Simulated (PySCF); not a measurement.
PySCF job for Al(CF3)(Me)2 (C3H6AlF3), SMILES [CH3][Al]([CH3])[C](F)(F)F, ωB97X/def2-TZVP. Geometry: ωB97X-D3(BJ)/def2-SVP.

```python
import numpy as np
from pyscf import gto, scf, dft, lo
from pyscf.data import radii
from pyscf.prop.polarizability import rks as pol

mol = gto.M(
    atom='''
    Al   -0.05450064    0.25346346    0.98054227
    C     0.01063990   -0.28455751   -0.96740815
    F    -1.10461548    0.03659612   -1.66991665
    F     0.21436042   -1.60988486   -1.17210724
    F     1.04403832    0.35523574   -1.58907518
    C    -1.09047046    1.85261908    1.37279773
    H    -0.59514946    2.73545305    0.92915680
    H    -1.21314984    2.04884322    2.44984758
    H    -2.09281634    1.80295637    0.91399691
    C     1.00079038   -0.84572319    2.18990201
    H     0.92922811   -0.53809609    3.24523587
    H     2.06651229   -0.80887825    1.90083282
    H     0.70407552   -1.90685684    2.12202268
    ''',
    basis='def2-TZVP',
    charge=0,
    spin=0,
    max_memory=1600,
    verbose=4,
)
mf = dft.RKS(mol, xc='wb97x').density_fit(auxbasis='def2-universal-jkfit')
mf.grids.level = 3
mf.conv_tol = 1e-10
mf.max_cycle = 100
mf.kernel()
mf.analyze()

# [left out here: the lines that compute and print the populations, bond orders and multipoles]
```

Output:

```
[...]
MO #251 energy= 9.36444675688776   occ= 0
MO #252 energy= 9.7079644621332    occ= 0
MO #253 energy= 9.78939557546698   occ= 0
MO #254 energy= 22.2243830576848   occ= 0
MO #255 energy= 22.2539010314293   occ= 0
MO #256 energy= 22.5447970227419   occ= 0
MO #257 energy= 57.1198807615726   occ= 0
MO #258 energy= 57.1366655419298   occ= 0
MO #259 energy= 57.2119715185623   occ= 0
 ** Mulliken pop on meta-lowdin orthogonal AOs  **
 ** Mulliken pop  **
pop of  0 Al 1s           1.99997
pop of  0 Al 2s           1.99951
pop of  0 Al 3s           0.85577
pop of  0 Al 4s           0.00474
pop of  0 Al 5s           0.00018
pop of  0 Al 2px          1.99978
pop of  0 Al 2py          1.99981
pop of  0 Al 2pz          1.99982
pop of  0 Al 3px          0.27120
pop of  0 Al 3py          0.41333
pop of  0 Al 3pz          0.51796
pop of  0 Al 4px          0.00369
pop of  0 Al 4py          0.00563
pop of  0 Al 4pz          0.00896
pop of  0 Al 5px          0.00027
pop of  0 Al 5py          0.00032
pop of  0 Al 5pz          0.00063
pop of  0 Al 6px          0.00018
pop of  0 Al 6py          0.00029
pop of  0 Al 6pz          0.00043
pop of  0 Al 3dxy         0.00285
pop of  0 Al 3dyz         0.00468
pop of  0 Al 3dz^2        0.00641
pop of  0 Al 3dxz         0.00311
pop of  0 Al 3dx2-y2      0.00209
pop of  0 Al 4dxy         0.00065
pop of  0 Al 4dyz         0.00151
pop of  0 Al 4dz^2        0.00164
pop of  0 Al 4dxz         0.00121
pop of  0 Al 4dx2-y2      0.00054
pop of  0 Al 4f-3         0.00011
pop of  0 Al 4f-2         0.00024
pop of  0 Al 4f-1         0.00049
pop of  0 Al 4f+0         0.00049
pop of  0 Al 4f+1         0.00058
pop of  0 Al 4f+2         0.00035
pop of  0 Al 4f+3         0.00016
pop of  1 C 1s            1.99993
pop of  1 C 2s            1.02057
pop of  1 C 3s            0.00776
pop of  1 C 4s            0.00151
pop of  1 C 5s            0.00032
pop of  1 C 2px           0.63769
pop of  1 C 2py           0.66461
pop of  1 C 2pz           1.09311
pop of  1 C 3px           0.01063
pop of  1 C 3py           0.01057
pop of  1 C 3pz           0.00751
pop of  1 C 4px           0.00069
pop of  1 C 4py           0.00092
pop of  1 C 4pz           0.00240
pop of  1 C 3dxy          0.00576
pop of  1 C 3dyz          0.00516
pop of  1 C 3dz^2         0.00797
pop of  1 C 3dxz          0.00359
pop of  1 C 3dx2-y2       0.00499
pop of  1 C 4dxy          0.00020
pop of  1 C 4dyz          0.00047
pop of  1 C 4dz^2         0.00089
pop of  1 C 4dxz          0.00060
pop of  1 C 4dx2-y2       0.00043
pop of  1 C 4f-3          0.00055
pop of  1 C 4f-2          0.00012
pop of  1 C 4f-1          0.00032
pop of  1 C 4f+0          0.00057
pop of  1 C 4f+1          0.00036
pop of  1 C 4f+2          0.00027
pop of  1 C 4f+3          0.00064
pop of  2 F 1s            1.99997
pop of  2 F 2s            1.83583
pop of  2 F 3s            0.00453
pop of  2 F 4s            0.00068
pop of  2 F 5s            0.00004
pop of  2 F 2px           1.67981
pop of  2 F 2py           1.91385
pop of  2 F 2pz           1.83582
pop of  2 F 3px           0.00254
pop of  2 F 3py           0.00282
pop of  2 F 3pz           0.00257
pop of  2 F 4px           0.00038
pop of  2 F 4py           0.00023
pop of  2 F 4pz           0.00023
pop of  2 F 3dxy          0.00140
pop of  2 F 3dyz          0.00067
pop of  2 F 3dz^2         0.00093
pop of  2 F 3dxz          0.00274
pop of  2 F 3dx2-y2       0.00188
pop of  2 F 4dxy          0.00017
pop of  2 F 4dyz          0.00008
pop of  2 F 4dz^2         0.00010
pop of  2 F 4dxz          0.00032
pop of  2 F 4dx2-y2       0.00023
pop of  2 F 4f-3          0.00006
pop of  2 F 4f-2          0.00007
pop of  2 F 4f-1          0.00001
pop of  2 F 4f+0          0.00005
pop of  2 F 4f+1          0.00006
pop of  2 F 4f+2          0.00010
pop of  2 F 4f+3          0.00006
pop of  3 F 1s            1.99997
pop of  3 F 2s            1.83574
pop of  3 F 3s            0.00453
pop of  3 F 4s            0.00068
pop of  3 F 5s            0.00004
pop of  3 F 2px           1.92243
pop of  3 F 2py           1.56874
pop of  3 F 2pz           1.93818
pop of  3 F 3px           0.00253
pop of  3 F 3py           0.00182
pop of  3 F 3pz           0.00359
pop of  3 F 4px           0.00021
pop of  3 F 4py           0.00043
pop of  3 F 4pz           0.00020
pop of  3 F 3dxy          0.00161
pop of  3 F 3dyz          0.00145
pop of  3 F 3dz^2         0.00115
pop of  3 F 3dxz          0.00013
pop of  3 F 3dx2-y2       0.00329
pop of  3 F 4dxy          0.00019
pop of  3 F 4dyz          0.00016
pop of  3 F 4dz^2         0.00013
pop of  3 F 4dxz          0.00002
pop of  3 F 4dx2-y2       0.00039
pop of  3 F 4f-3          0.00013
pop of  3 F 4f-2          0.00001
pop of  3 F 4f-1          0.00008
pop of  3 F 4f+0          0.00003
pop of  3 F 4f+1          0.00001
pop of  3 F 4f+2          0.00005
pop of  3 F 4f+3          0.00009
pop of  4 F 1s            1.99997
pop of  4 F 2s            1.83942
pop of  4 F 3s            0.00437
pop of  4 F 4s            0.00065
pop of  4 F 5s            0.00004
pop of  4 F 2px           1.71809
pop of  4 F 2py           1.85544
pop of  4 F 2pz           1.85971
pop of  4 F 3px           0.00223
pop of  4 F 3py           0.00282
pop of  4 F 3pz           0.00265
pop of  4 F 4px           0.00036
pop of  4 F 4py           0.00028
pop of  4 F 4pz           0.00021
pop of  4 F 3dxy          0.00218
pop of  4 F 3dyz          0.00098
pop of  4 F 3dz^2         0.00094
pop of  4 F 3dxz          0.00196
pop of  4 F 3dx2-y2       0.00130
pop of  4 F 4dxy          0.00026
pop of  4 F 4dyz          0.00012
pop of  4 F 4dz^2         0.00011
pop of  4 F 4dxz          0.00022
pop of  4 F 4dx2-y2       0.00016
pop of  4 F 4f-3          0.00008
pop of  4 F 4f-2          0.00010
pop of  4 F 4f-1          0.00002
pop of  4 F 4f+0          0.00005
pop of  4 F 4f+1          0.00004
pop of  4 F 4f+2          0.00005
pop of  4 F 4f+3          0.00005
pop of  5 C 1s            1.99991
pop of  5 C 2s            1.07324
pop of  5 C 3s            0.00089
pop of  5 C 4s            0.00287
pop of  5 C 5s            0.00026
pop of  5 C 2px           1.17780
pop of  5 C 2py           1.25855
pop of  5 C 2pz           1.13118
pop of  5 C 3px           0.00096
pop of  5 C 3py           0.00173
pop of  5 C 3pz           0.00166
pop of  5 C 4px           0.00014
pop of  5 C 4py           0.00025
pop of  5 C 4pz           0.00039
pop of  5 C 3dxy          0.00069
pop of  5 C 3dyz          0.00042
pop of  5 C 3dz^2         0.00108
pop of  5 C 3dxz          0.00079
pop of  5 C 3dx2-y2       0.00027
pop of  5 C 4dxy          0.00016
pop of  5 C 4dyz          0.00030
pop of  5 C 4dz^2         0.00026
pop of  5 C 4dxz          0.00016
pop of  5 C 4dx2-y2       0.00040
pop of  5 C 4f-3          0.00002
pop of  5 C 4f-2          0.00007
pop of  5 C 4f-1          0.00010
pop of  5 C 4f+0          0.00091
pop of  5 C 4f+1          0.00004
pop of  5 C 4f+2          0.00002
pop of  5 C 4f+3          0.00064
pop of  6 H 1s            0.86042
pop of  6 H 2s            0.00329
pop of  6 H 3s            0.00192
pop of  6 H 2px           0.00020
pop of  6 H 2py           0.00060
pop of  6 H 2pz           0.00013
pop of  7 H 1s            0.86849
pop of  7 H 2s            0.00342
pop of  7 H 3s            0.00194
pop of  7 H 2px           0.00006
pop of  7 H 2py           0.00015
pop of  7 H 2pz           0.00066
pop of  8 H 1s            0.86026
pop of  8 H 2s            0.00353
pop of  8 H 3s            0.00199
pop of  8 H 2px           0.00060
pop of  8 H 2py           0.00016
pop of  8 H 2pz           0.00014
pop of  9 C 1s            1.99991
pop of  9 C 2s            1.07325
pop of  9 C 3s            0.00089
pop of  9 C 4s            0.00286
pop of  9 C 5s            0.00026
pop of  9 C 2px           1.18566
pop of  9 C 2py           1.19194
pop of  9 C 2pz           1.18972
pop of  9 C 3px           0.00108
pop of  9 C 3py           0.00143
pop of  9 C 3pz           0.00186
pop of  9 C 4px           0.00014
pop of  9 C 4py           0.00025
pop of  9 C 4pz           0.00039
pop of  9 C 3dxy          0.00046
pop of  9 C 3dyz          0.00076
pop of  9 C 3dz^2         0.00077
pop of  9 C 3dxz          0.00068
pop of  9 C 3dx2-y2       0.00058
pop of  9 C 4dxy          0.00008
pop of  9 C 4dyz          0.00011
pop of  9 C 4dz^2         0.00055
pop of  9 C 4dxz          0.00008
pop of  9 C 4dx2-y2       0.00045
pop of  9 C 4f-3          0.00014
pop of  9 C 4f-2          0.00004
pop of  9 C 4f-1          0.00047
pop of  9 C 4f+0          0.00050
pop of  9 C 4f+1          0.00008
pop of  9 C 4f+2          0.00006
pop of  9 C 4f+3          0.00051
pop of  10 H 1s           0.86866
pop of  10 H 2s           0.00342
pop of  10 H 3s           0.00194
pop of  10 H 2px          0.00007
pop of  10 H 2py          0.00012
pop of  10 H 2pz          0.00068
pop of  11 H 1s           0.86039
pop of  11 H 2s           0.00335
pop of  11 H 3s           0.00194
pop of  11 H 2px          0.00069
pop of  11 H 2py          0.00011
pop of  11 H 2pz          0.00013
pop of  12 H 1s           0.86029
pop of  12 H 2s           0.00344
pop of  12 H 3s           0.00197
pop of  12 H 2px          0.00014
pop of  12 H 2py          0.00069
pop of  12 H 2pz          0.00008
 [note: PySCF takes these on meta-Lowdin orbitals]
 ** Mulliken atomic charges  **
charge of    0Al =      0.89044
charge of    1C =      0.50889
charge of    2F =     -0.28822
charge of    3F =     -0.28803
charge of    4F =     -0.29485
charge of    5C =     -0.65615
charge of    6H =      0.13344
charge of    7H =      0.12527
charge of    8H =      0.13331
charge of    9C =     -0.65597
charge of   10H =      0.12510
charge of   11H =      0.13339
charge of   12H =      0.13338
Dipole moment(X, Y, Z, Debye): -0.21493,  0.72929,  2.99097
Mulliken charges [ 0.6686  0.2649 -0.1899 -0.1896 -0.1948 -0.5993  0.1414  0.1336  0.1443
 -0.598   0.1335  0.1419  0.1433] spin [0. 0. 0. 0. 0. 0. 0. 0. 0. 0. 0. 0. 0.]
lowdin charges [ 0.3503 -0.7045  0.1578  0.1582  0.1481 -0.4787  0.1451  0.1355  0.1431
 -0.4786  0.1354  0.1449  0.1435] spin [0. 0. 0. 0. 0. 0. 0. 0. 0. 0. 0. 0. 0.]
meta_lowdin charges [ 0.8904  0.5089 -0.2882 -0.288  -0.2949 -0.6562  0.1334  0.1253  0.1333
 -0.656   0.1251  0.1334  0.1334] spin [0. 0. 0. 0. 0. 0. 0. 0. 0. 0. 0. 0. 0.]
IAO charges [ 1.1017  0.477  -0.2958 -0.2955 -0.3031 -0.8177  0.161   0.1532  0.1613
 -0.8175  0.153   0.1611  0.1612] spin [0. 0. 0. 0. 0. 0. 0. 0. 0. 0. 0. 0. 0.]
bond order Al1-C2: Mayer 0.823, Wiberg (Lowdin) 0.862
bond order Al1-F3: Mayer 0.026, Wiberg (Lowdin) 0.117
bond order C2-F3: Mayer 1.064, Wiberg (Lowdin) 1.738
bond order Al1-F4: Mayer 0.026, Wiberg (Lowdin) 0.117
bond order C2-F4: Mayer 1.064, Wiberg (Lowdin) 1.739
bond order Al1-F5: Mayer 0.050, Wiberg (Lowdin) 0.139
bond order C2-F5: Mayer 1.028, Wiberg (Lowdin) 1.711
bond order Al1-C6: Mayer 1.009, Wiberg (Lowdin) 1.172
bond order Al1-H7: Mayer 0.030, Wiberg (Lowdin) 0.120
bond order C6-H7: Mayer 0.938, Wiberg (Lowdin) 0.880
bond order Al1-H8: Mayer 0.016, Wiberg (Lowdin) 0.108
bond order C6-H8: Mayer 0.947, Wiberg (Lowdin) 0.893
bond order Al1-H9: Mayer 0.023, Wiberg (Lowdin) 0.115
bond order C6-H9: Mayer 0.943, Wiberg (Lowdin) 0.884
bond order Al1-C10: Mayer 1.009, Wiberg (Lowdin) 1.172
bond order Al1-H11: Mayer 0.016, Wiberg (Lowdin) 0.108
bond order C10-H11: Mayer 0.947, Wiberg (Lowdin) 0.893
bond order Al1-H12: Mayer 0.028, Wiberg (Lowdin) 0.119
bond order C10-H12: Mayer 0.939, Wiberg (Lowdin) 0.881
bond order Al1-H13: Mayer 0.025, Wiberg (Lowdin) 0.116
bond order C10-H13: Mayer 0.941, Wiberg (Lowdin) 0.883
dipole / D [-0.2149  0.7293  2.991 ] traceless quadrupole (Buckingham) / D A [[ 2.4061  3.0537 -0.8445]
 [ 3.0537  0.2783 -0.9205]
 [-0.8445 -0.9205 -2.6844]]
ESP charges [ 0.9081  0.1923 -0.1779 -0.1761 -0.1808 -0.7446  0.1547  0.1589  0.1504
 -0.7647  0.1638  0.1581  0.1576]
Isotropic polarizability 61.7311748028
Polarizability anisotropy 4.32486775721
 [note: this figure uses only the diagonal of the tensor (xx 58.87, yy 63.49, zz 62.83 bohr^3), so it depends on the axes; with the off-diagonal elements (xy -7.25, xz 2.04, yz -0.33 bohr^3) the true anisotropy is much larger]
```

Self-consistency was reached.
